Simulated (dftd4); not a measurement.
Input for dftd4:
```
$ dftd4 mol.xyz --func hf --charge 1 --json dftd4.json --noedisp --property

# file mol.xyz
3

Si    -0.01521577    -0.00237586     0.77983544
Br     1.07276535    -1.63797801    -0.14008693
Br    -1.06667904     1.63892835    -0.17184725
```

Question: What partial charges in atom order does D4 for hf in dftd4 4.2.0 give?

Answer: Si1 0.35, Br2 0.32, Br3 0.32

Question: What dispersion energy does D4 for hf give?

Answer: -7.18 kcal/mol
